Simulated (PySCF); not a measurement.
Isomers of C4H13ClSi3, one GFN2-xTB conformer each. Single-point energies are computed at PBE0/pcSseg-1 (PySCF, gas phase, no added dispersion term), electronic only.

| SMILES | GFN2-xTB relative energy (kJ/mol) |
| --- | --- |
| [SiH3]C[C@@H]1C[Si@H](CCl)[SiH2]1 | 140.8 |
| C=C(C)[SiH2][C@H]([SiH3])[SiH2]Cl | 0.0 |
| [SiH3]C[SiH2]/C=C\[SiH2]CCl | 171.2 |

Conformers: `[SiH3:1][CH2:2][C@@H:3]1[CH2:4][Si@H:5]([CH2:6][Cl:7])[SiH2:8]1` with Si1–C2–C3–C4 -61°, C4–Si5–C6–Cl7 -174°, C2–C3–C4–Si5 -145°, C3–C4–Si5–C6 134°, C4–Si5–Si8–C3 -12°, C2–C3–Si8–Si5 139°; `[CH2:1]=[C:2]([CH3:3])[SiH2:4][C@H:5]([SiH3:6])[SiH2:7][Cl:8]` with C1–C2–Si4–C5 63°, C2–Si4–C5–Si6 -175°, Si4–C5–Si7–Cl8 -176°; `[SiH3:1][CH2:2][SiH2:3]/[CH:4]=[CH:5]\[SiH2:6][CH2:7][Cl:8]` with Si1–C2–Si3–C4 -179°, C2–Si3–C4–C5 -81°, C4–C5–Si6–C7 -83°, C5–Si6–C7–Cl8 -58°.

Task: What does PBE0/pcSseg-1 give for the same structures?

Result: 
| SMILES | PBE0/pcSseg-1 E (Eh) | PBE0/pcSseg-1 (kJ/mol) | GFN2-xTB (kJ/mol) | point group |
| --- | --- | --- | --- | --- |
| C=C(C)[SiH2][C@H]([SiH3])[SiH2]Cl | -1488.17294 | 0.0 | 0.0 | C1 |
| [SiH3]C[C@@H]1C[Si@H](CCl)[SiH2]1 | -1488.11686 | 147.2 | 140.8 | C1 |
| [SiH3]C[SiH2]/C=C\[SiH2]CCl | -1488.11506 | 152.0 | 171.2 | C1 |

Both levels put the same isomer lowest; measured from each level's own lowest isomer, the values differ by up to 19.2 kJ/mol ([SiH3]C[SiH2]/C=C\[SiH2]CCl: 171.2 against 152.0). Neighbours about 10 kJ/mol apart or less ([SiH3]C[C@@H]1C[Si@H](CCl)[SiH2]1 and [SiH3]C[SiH2]/C=C\[SiH2]CCl) can change places with a better method, another conformer or zero-point energy.

Task: Which frontier levels, dipoles and rotational constants go with these structures?

Result: 
| SMILES | HOMO (eV, PBE0/pcSseg-1) | LUMO (eV) | dipole (D) | A, B, C (MHz) |
| --- | --- | --- | --- | --- |
| C=C(C)[SiH2][C@H]([SiH3])[SiH2]Cl | -7.64 | -0.59 | 1.97 | 1276, 582.5, 451.6 |
| [SiH3]C[C@@H]1C[Si@H](CCl)[SiH2]1 | -7.32 | -0.41 | 1.65 | 2413, 376.8, 346.0 |
| [SiH3]C[SiH2]/C=C\[SiH2]CCl | -7.80 | -1.24 | 1.71 | 2092, 338.2, 328.4 |

Time and hardware: 3 timed runs behind this (PBE0/pcSseg-1 NMR shielding; inputs of 21 atoms) took 90 s to 2.4 min of wall time each, on one thread of various Arm Neoverse and Intel Xeon processors. The hosts were shared with other jobs, which can slow a run.
